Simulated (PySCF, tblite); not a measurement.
Isomers of C8H9OPS, one GFN2-xTB conformer each. Single-point energies are computed at PBE0/pcSseg-1 (PySCF, gas phase, no added dispersion term), electronic only.

```csv
SMILES,GFN2-xTB relative energy (kJ/mol)
O=[P@@]1(c2cccs2)C=CCC1,0.0
C=CP(=O)(C=C)c1ccsc1,140.6
```

Conformers: `[O:1]=[P@@:2]1([c:3]2[cH:4][cH:5][cH:6][s:7]2)[CH:8]=[CH:9][CH2:10][CH2:11]1` with O1–P2–C3–C4 3°, O1–P2–C8–C9 134°, C8–C9–C10–C11 -16°, C9–C10–C11–P2 22°, O1–P2–C11–C10 -143°; `[CH2:1]=[CH:2][P:3](=[O:4])([CH:5]=[CH2:6])[c:7]1[cH:8][cH:9][s:10][cH:11]1` with C1–C2–P3–O4 -1°, C2–P3–C5–C6 -125°, C2–P3–C7–C8 -56°.

Question: What does PBE0/pcSseg-1 give for the same structures?

Answer: 
| SMILES | PBE0/pcSseg-1 E (Eh) | PBE0/pcSseg-1 (kJ/mol) | GFN2-xTB (kJ/mol) | point group |
| --- | --- | --- | --- | --- |
| O=[P@@]1(c2cccs2)C=CCC1 | -1124.24062 | 0.0 | 0.0 | C1 |
| C=CP(=O)(C=C)c1ccsc1 | -1124.19929 | 108.5 | 140.6 | near Cs |

Both levels put the same isomer lowest. 

Question: Which frontier levels, dipoles and rotational constants go with these structures?

Answer: 
| SMILES | HOMO (eV, PBE0/pcSseg-1) | LUMO (eV) | dipole (D) | A, B, C (MHz) |
| --- | --- | --- | --- | --- |
| O=[P@@]1(c2cccs2)C=CCC1 | -7.22 | -1.19 | 4.12 | 1555, 709.7, 565.8 |
| C=CP(=O)(C=C)c1ccsc1 | -7.26 | -0.90 | 3.52 | 1437, 540.8, 497.6 |

Question: What happens when harmonic zero-point energies from GFN2-xTB frequencies are added?

Answer: 
```
                 SMILES  ZPE (kJ/mol)  electronic (kJ/mol)  with ZPE (kJ/mol)
O=[P@@]1(c2cccs2)C=CCC1         387.4                  0.0                0.0
   C=CP(=O)(C=C)c1ccsc1         376.8                108.5               97.9
```

The zero-point energies span 10.6 kJ/mol. The order is unchanged.

Wall times with 20 atoms in the input, where recorded: PBE0/pcSseg-1 NMR shielding in PySCF (2 runs), 67 to 70 s each. They ran on one thread of Arm Neoverse V1 (where recorded). The times give a sense of scale. Some hosts were shared, so the times are rough.
